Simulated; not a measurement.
`[CH3][SbH][SH]` + `CCO` → `CC[O][SbH][CH3]` + H₂S  (ligand exchange at the Sb–S bond)

Calculated with an electronic-structure code (gas phase, PBE0-D4/def2-TZVP geometries, no zero-point term in ΔE). CBS: MP2 limit from def2 TZ/QZ plus the TZ coupled-cluster correction, frozen cores. This one scheme is used for every species. Functionals use def2-TZVPP. B3LYP here is the variant with VWN-RPA as its local correlation; programs differ in this. def2 core potentials past Kr. For Sb outer-core shells are correlated without core-valence functions, which leaves a few kJ/mol of doubt a bond. One conformer a species, not always the lowest.

```csv
level,ΔE (kcal/mol),difference from CCSD(T)/CBS
PBE-D4,10.7,1.5
r2SCAN-D4,10.1,0.9
PBE0-D4,11.7,2.5
B3LYP-D4,9.2,0.0
ωB97X-V,8.7,-0.5
ωB97M-V,9.5,0.3
B2PLYP,9.7,0.5
PBE,11.8,2.6
r2SCAN,10.5,1.3
PBE0,12.7,3.5
B3LYP,10.8,1.6
HF/def2-TZVPP,11.4,2.2
MP2/def2-TZVPP,9.3,0.1
SCS-MP2/def2-TZVPP,8.7,-0.5
CCSD/def2-TZVPP,9.0,-0.2
CCSD(T)/def2-TZVPP,8.6,-0.6
HF/def2-QZVPP,10.9,1.7
MP2/def2-QZVPP,9.5,0.3
SCS-MP2/def2-QZVPP,8.9,-0.3
HF/CBS(def2),10.9,1.7
MP2/CBS(def2),9.8,0.6
CCSD/CBS(def2),9.6,0.4
CCSD(T)/CBS,9.2,0
```

Largest T1 diagnostic among the species: 0.013.

In def2-TZVPP, CCSD(T) changes the Hartree–Fock value by −2.8 kcal/mol (the triples alone add −0.4 kcal/mol) and MP2 changes it by −2.1 kcal/mol. From PBE to PBE0 (25 % exact exchange), in def2-TZVPP and without D4, ΔE moves by +0.9 kcal/mol.

CCSD(T)/CBS has its own doubt, a few kJ/mol and more with outer-core shells, so smaller differences from it don't rank the levels.

Wall-clock times of runs on species here (3 to 14 atoms): PBE0-D4/def2-TZVPP single point (4 runs), 0.25 to 3.5 s each on 2 threads, plus one NVIDIA H100 GPU for one of the runs; PBE0-D4/def2-TZVP vibrational analysis (3 runs), 2.9 s to 2.2 min each on 2 threads. They ran on AMD EPYC 7R13 or Arm Neoverse V1 (where recorded). Some hosts and some GPUs were shared with other jobs. The program was a development build.
